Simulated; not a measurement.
Reaction (substitution at a C–Si bond): `C#C[SiH2]S` + `[NH2][SnH3]` → `C#C[NH][SnH3]` + `[SiH3]S`

Calculated with an electronic-structure code (gas phase, PBE0-D4/def2-TZVP geometries, no zero-point term in ΔE). CCSD(T)/CBS adds triple-zeta CCSD(T) − MP2 to the extrapolated MP2 energy (def2 sets, frozen cores). def2 core potentials past Kr. For Sn outer-core shells are correlated without core-valence functions, which leaves a few kJ/mol of doubt a bond. One conformer a species, not always the lowest.

`C#C[SiH2]S`:

Cartesian coordinates in Å:
```
C 1.328 0.867 -1.747
C 0.768 0.464 -0.758
Si -0.080 -0.147 0.729
S -1.961 -0.898 0.056
H 1.822 1.224 -2.622
H -0.255 0.967 1.693
H 0.734 -1.213 1.362
H -2.356 -1.264 1.288
```

`[NH2][SnH3]`:

Z-matrix (Å, degrees):
```
Sn
N 1 2.032
H 1 1.717 2 113.4
H 1 1.704 2 105.9 3 -120.4
H 1 1.704 2 105.9 3 120.4
H 2 1.012 1 112.9 3 -61.0
H 2 1.012 1 112.9 3 60.8
```

`C#C[NH][SnH3]`:

```xyz
9

C    -0.494   -2.049    1.206
C    -0.287   -1.326    0.263
N    -0.012   -0.484   -0.732
Sn    0.390    1.483   -0.342
H    -0.671   -2.706    2.022
H    -0.403   -0.736   -1.627
H     1.821    1.492    0.574
H     0.574    2.177   -1.886
H    -0.919    2.150    0.522
```

`[SiH3]S`:

Z-matrix (Å, degrees):
```
Si
S 1 2.137
H 1 1.485 2 111.6
H 1 1.485 2 111.6 3 -122.0
H 1 1.482 2 104.8 3 119.0
H 2 1.344 1 94.7 3 60.9
```

```
             level  ΔE (kcal/mol)
      MP2/def2-SVP           14.0
    MP2/def2-TZVPP           19.6
SCS-MP2/def2-QZVPP           19.8
      HF/CBS(def2)           16.5
```

What does CCSD(T)/CBS give? (Best estimate.)

Computed: +19.5 kcal/mol. The listed levels differ from it by -5.5, 0.1, 0.3, -3.0 kcal/mol.

Largest T1 diagnostic among the species: 0.014.

At CCSD(T), def2-SVP lies −6.0 kcal/mol from the extrapolated value and def2-TZVPP −0.5 kcal/mol. Leaving LDA and LC-ωPBE aside and taking each functional with its dispersion term where it has one, the values, not all of them listed here, spread over 2.8 kcal/mol, from PBE-D4 to B2PLYP. LDA lies −3.2 kcal/mol from PBE without D4. In def2-TZVPP, CCSD(T) changes the Hartree–Fock value by +2.5 kcal/mol (the triples alone add +0.3 kcal/mol) and MP2 changes it by +3.0 kcal/mol.

CCSD(T)/CBS has its own doubt, a few kJ/mol and more with outer-core shells, so smaller differences from it don't rank the levels.

Wall times of runs on species here (6 to 9 atoms): CCSD(T)/def2-SVP single point (4 runs), 0.45 to 7 s each; PBE-D4/def2-TZVPP single point (4 runs), 1.5 to 3.4 s each; LC-wPBE/def2-TZVPP single point (2 runs), 3 to 3.4 s each; MP2/def2-QZVPP single point (4 runs), 5.5 to 24 s each; CCSD(T)/def2-TZVPP single point (4 runs), 8 s to 2.7 min each; PBE0-D4/def2-TZVP vibrational analysis (4 runs), 28 s to 2.9 min each. They ran on 2 threads of Arm Neoverse V1 (where recorded). Some hosts were shared, and the program was a development build.
